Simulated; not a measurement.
Values are calculated unless marked as measured or tabulated.
Minus the highest occupied eigenvalue as an estimate of the ionisation energy, Ti to Ti19+. The LB94 potential has the -1/r tail that LDA and GGA lack but no energy functional. Level of theory: non-relativistic Kohn-Sham, LB94 model potential, spin-polarised, spherical densities, point nucleus; open shells are filled with parallel spins first (a radial shooting solver on a logarithmic mesh with Libxc functionals).

species,configuration,HOMO,-e(HOMO) (eV),<r> (bohr),"IE, NIST (eV)",kind
Ti,[Ar] 3d2 4s2,4s down,7.055,3.44,6.828,exp.
Ti+,[Ar] 3d2 4s1,4s up,14.840,3.03,13.576,exp.
Ti2+,[Ar] 3d2,3d up,27.975,1.37,27.492,exp.
Ti3+,[Ar] 3d1,3d up,43.976,1.23,43.267,exp.
Ti4+,[Ar],3p,98.225,1.03,99.30,exp.
Ti5+,[Ne] 3s2 3p5,3p down,118.98,0.999,119.53,semi-emp.
Ti6+,[Ne] 3s2 3p4,3p down,140.74,0.967,140.7,semi-emp.
Ti7+,[Ne] 3s2 3p3,3p up,166.73,0.943,170.5,semi-emp.
Ti8+,[Ne] 3s2 3p2,3p up,190.60,0.917,192.1,semi-emp.
Ti9+,[Ne] 3s2 3p1,3p up,215.34,0.891,215.9,exp.
Ti10+,[Ne] 3s2,3s,265.28,0.865,265.1,semi-emp.
Ti11+,[Ne] 3s1,3s up,292.88,0.848,291.50,semi-emp.
Ti12+,[Ne],2p,777.36,0.285,787.67,exp.
Ti13+,[He] 2s2 2p5,2p down,853.45,0.279,864,semi-emp.
Ti14+,[He] 2s2 2p4,2p down,931.01,0.272,945,semi-emp.
Ti15+,[He] 2s2 2p3,2p up,1031.3,0.265,1043,semi-emp.
Ti16+,[He] 2s2 2p2,2p up,1116.2,0.260,1130.2,semi-emp.
Ti17+,[He] 2s2 2p1,2p up,1202.4,0.254,1220.3,semi-emp.
Ti18+,[He] 2s2,2s,1328.1,0.293,1346.3,semi-emp.
Ti19+,[He] 2s1,2s up,1411.0,0.289,1425.3,theory

Reference values: NIST Atomic Spectra Database (exp. = measured, semi-emp. = semi-empirical, theory = theoretical value adopted there). Open shells are spherical and high-spin; term and fine-structure splittings are not resolved. For the highly charged ions the gap to NIST does not measure LB94 alone. Relativity, which these runs lack, binds the s electron of Ti19+ more strongly by about 9.9 eV (Dirac minus Schroedinger energy of a one-electron ion with the same level; inner penetration adds to it), while NIST minus -e(HOMO) is 14.271 eV. Steps in the NIST column where removal passes from j = l + 1/2 to j = l - 1/2 have no counterpart in these runs.

Run times: 20 timed runs behind this took 0.04 to 2.8 s of wall time each (median 0.08 s), on one thread (processor not recorded).
